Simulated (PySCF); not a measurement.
PySCF input (TPSS/def2-TZVPD):

```python
from pyscf import gto, scf, dft

mol = gto.M(
    atom='''
    Al   -0.00000000   -0.00000000   -1.20443026
    Cl    0.00000000    0.00000000    0.92103490
    ''',
    basis='def2-tzvpd',
    charge=0,
    spin=2,
    symmetry='C2v',
    verbose=4,
)

mf = dft.UKS(mol, xc='tpss').density_fit(auxbasis='def2-universal-jkfit')
mf.grids.level = 3
mf.conv_tol = 1e-9
mf.max_cycle = 100
mf.max_memory = 1500
mf.kernel()
if not mf.converged:
    mf = mf.newton()
    mf.kernel(mf.make_rdm1())
mf.analyze()
```

End of the output:

```
Extra cycle  E= -702.638274595574  delta_E= 2.27e-13  |g|= 1.42e-06  |ddm|= 2.52e-06
converged SCF energy = -702.638274595574  <S^2> = 2.0016893  2S+1 = 3.001126
**** SCF Summaries ****
Total Energy =                        -702.638274595573989
Nuclear Repulsion Energy =              55.022385600204338
One-electron Energy =                -1081.819087503790342
Two-electron Energy =                  324.158427308011994
Two-electron Coulomb Energy =          371.091221321405044
DFT Exchange-Correlation Energy =      -46.932794013393064
HOMO-LUMO gap [eV] =                    -2.395618178582239
Wave-function symmetry = B1
alpha occupancy for each irrep:     A1   A2   B1   B2
                                     9    0    4    3
beta  occupancy for each irrep:     A1   A2   B1   B2
                                     8    0    3    3
**** MO energy ****
alpha MO #1 (A1 #1), energy= -100.992425117719 occ= 1
alpha MO #2 (A1 #2), energy= -55.6817171630253 occ= 1
alpha MO #3 (A1 #3), energy= -9.24308707391404 occ= 1
alpha MO #4 (A1 #4), energy= -7.0202544433421 occ= 1
alpha MO #5 (B2 #1), energy= -7.01445395687993 occ= 1
alpha MO #6 (B1 #1), energy= -7.01343029640928 occ= 1
alpha MO #7 (A1 #5), energy= -4.04348863706249 occ= 1
alpha MO #8 (B2 #2), energy= -2.61600940704226 occ= 1
alpha MO #9 (A1 #6), energy= -2.61191627864826 occ= 1
alpha MO #10 (B1 #2), energy= -2.61003721008076 occ= 1
alpha MO #11 (A1 #7), energy= -0.763435390781638 occ= 1
alpha MO #12 (A1 #8), energy= -0.394035202841508 occ= 1
alpha MO #13 (B2 #3), energy= -0.309200038765828 occ= 1
alpha MO #14 (B1 #3), energy= -0.307255941193246 occ= 1
alpha MO #15 (A1 #9), energy= -0.271427911135465 occ= 1
alpha MO #16 (B1 #4), energy= -0.126722500707922 occ= 1
alpha MO #17 (B2 #4), energy= -0.111964631387862 occ= 0
alpha MO #18 (A1 #10), energy= -0.0297867908187577 occ= 0
alpha MO #19 (A1 #11), energy= 0.000578812202320478 occ= 0
alpha MO #20 (A2 #1), energy= 0.03852659841952 occ= 0
alpha MO #21 (A1 #12), energy= 0.0387230561963636 occ= 0
alpha MO #22 (A1 #13), energy= 0.0418497814049303 occ= 0
alpha MO #23 (B1 #5), energy= 0.0439298780772255 occ= 0
alpha MO #24 (B2 #5), energy= 0.0445988186635145 occ= 0
alpha MO #25 (B1 #6), energy= 0.0662651121835474 occ= 0
alpha MO #26 (B2 #6), energy= 0.0675380946369 occ= 0
alpha MO #27 (A1 #14), energy= 0.0907776234916611 occ= 0
alpha MO #28 (A1 #15), energy= 0.133776400247086 occ= 0
alpha MO #29 (B1 #7), energy= 0.163244889822396 occ= 0
alpha MO #30 (B2 #7), energy= 0.164748718814778 occ= 0
alpha MO #31 (A2 #2), energy= 0.173632582034081 occ= 0
alpha MO #32 (A1 #16), energy= 0.175786061407294 occ= 0
alpha MO #33 (A1 #17), energy= 0.19735717803088 occ= 0
alpha MO #34 (A2 #3), energy= 0.206535990762012 occ= 0
alpha MO #35 (A1 #18), energy= 0.209937499928042 occ= 0
alpha MO #36 (B1 #8), energy= 0.21901783030202 occ= 0
alpha MO #37 (B2 #8), energy= 0.221510725878451 occ= 0
alpha MO #38 (A1 #19), energy= 0.222646981674379 occ= 0
alpha MO #39 (B1 #9), energy= 0.307777609388488 occ= 0
alpha MO #40 (B2 #9), energy= 0.309497951637999 occ= 0
alpha MO #41 (A1 #20), energy= 0.328067308056099 occ= 0
alpha MO #42 (A1 #21), energy= 0.386964590621631 occ= 0
alpha MO #43 (B2 #10), energy= 0.500603049445971 occ= 0
alpha MO #44 (B1 #10), energy= 0.502813888727745 occ= 0
alpha MO #45 (A1 #22), energy= 0.522581449802558 occ= 0
alpha MO #46 (B2 #11), energy= 0.556975476479176 occ= 0
alpha MO #47 (B1 #11), energy= 0.55954042169501 occ= 0
alpha MO #48 (A2 #4), energy= 0.560989765211385 occ= 0
alpha MO #49 (A1 #23), energy= 0.561110841940025 occ= 0
alpha MO #50 (B1 #12), energy= 0.685348943634031 occ= 0
alpha MO #51 (B2 #12), energy= 0.687974946069611 occ= 0
alpha MO #52 (A1 #24), energy= 0.714577123417897 occ= 0
alpha MO #53 (A2 #5), energy= 0.726588066296225 occ= 0
alpha MO #54 (A1 #25), energy= 0.731309780929877 occ= 0
alpha MO #55 (A2 #6), energy= 0.748404671469853 occ= 0
alpha MO #56 (A1 #26), energy= 0.75111416947364 occ= 0
alpha MO #57 (B2 #13), energy= 0.764740016062426 occ= 0
alpha MO #58 (B1 #13), energy= 0.767535238188435 occ= 0
alpha MO #59 (A1 #27), energy= 0.806191005238286 occ= 0
alpha MO #60 (B2 #14), energy= 0.943629139306084 occ= 0
alpha MO #61 (B1 #14), energy= 0.951974053040386 occ= 0
alpha MO #62 (A1 #28), energy= 1.01895219999457 occ= 0
alpha MO #63 (A1 #29), energy= 1.07874796131692 occ= 0
alpha MO #64 (B2 #15), energy= 1.8084272338081 occ= 0
alpha MO #65 (B1 #15), energy= 1.82606610236864 occ= 0
alpha MO #66 (A2 #7), energy= 1.87398019563707 occ= 0
alpha MO #67 (A1 #30), energy= 1.87402907988032 occ= 0
alpha MO #68 (B2 #16), energy= 1.92483965321101 occ= 0
alpha MO #69 (B1 #16), energy= 1.92674302095451 occ= 0
alpha MO #70 (A1 #31), energy= 1.94275453297061 occ= 0
alpha MO #71 (B1 #17), energy= 2.05367278927419 occ= 0
alpha MO #72 (B2 #17), energy= 2.05367795956334 occ= 0
alpha MO #73 (A2 #8), energy= 2.09627243578223 occ= 0
alpha MO #74 (A1 #32), energy= 2.09651315129797 occ= 0
alpha MO #75 (A1 #33), energy= 2.13522195805349 occ= 0
alpha MO #76 (B2 #18), energy= 2.28901525246695 occ= 0
alpha MO #77 (B1 #18), energy= 2.29290561606304 occ= 0
alpha MO #78 (B2 #19), energy= 2.32754230022086 occ= 0
alpha MO #79 (B1 #19), energy= 2.33083592691683 occ= 0
alpha MO #80 (A1 #34), energy= 2.3904882352536 occ= 0
alpha MO #81 (A1 #35), energy= 2.71296756356814 occ= 0
alpha MO #82 (A1 #36), energy= 6.85531698147437 occ= 0
alpha MO #83 (B2 #20), energy= 9.04498728077622 occ= 0
alpha MO #84 (B1 #20), energy= 9.05521018396013 occ= 0
alpha MO #85 (A1 #37), energy= 9.29815893921647 occ= 0
alpha MO #86 (B2 #21), energy= 10.6659527930012 occ= 0
alpha MO #87 (B1 #21), energy= 10.6678536332917 occ= 0
alpha MO #88 (A1 #38), energy= 10.9641991318673 occ= 0
alpha MO #89 (A1 #39), energy= 24.7511302598071 occ= 0
beta  MO #1 (A1 #1), energy= -100.990891128539 occ= 1
beta  MO #2 (A1 #2), energy= -55.6766116066274 occ= 1
beta  MO #3 (A1 #3), energy= -9.24184646753089 occ= 1
beta  MO #4 (A1 #4), energy= -7.01696287326803 occ= 1
beta  MO #5 (B2 #1), energy= -7.01380242077318 occ= 1
beta  MO #6 (B1 #1), energy= -7.01177726936116 occ= 1
beta  MO #7 (A1 #5), energy= -4.03672285004036 occ= 1
beta  MO #8 (B2 #2), energy= -2.61064581132213 occ= 1
beta  MO #9 (A1 #6), energy= -2.60515599764094 occ= 1
beta  MO #10 (B1 #2), energy= -2.59908665280716 occ= 1
beta  MO #11 (A1 #7), energy= -0.754904962318594 occ= 1
beta  MO #12 (A1 #8), energy= -0.373417908206829 occ= 1
beta  MO #13 (B2 #3), energy= -0.306550257126752 occ= 1
[...]
```

This is an excited triplet: at this geometry the singlet lies 2.97 eV lower at CCSD(T)/CBS(aug-cc-pV(T+d)Z,aug-cc-pV(Q+d)Z).
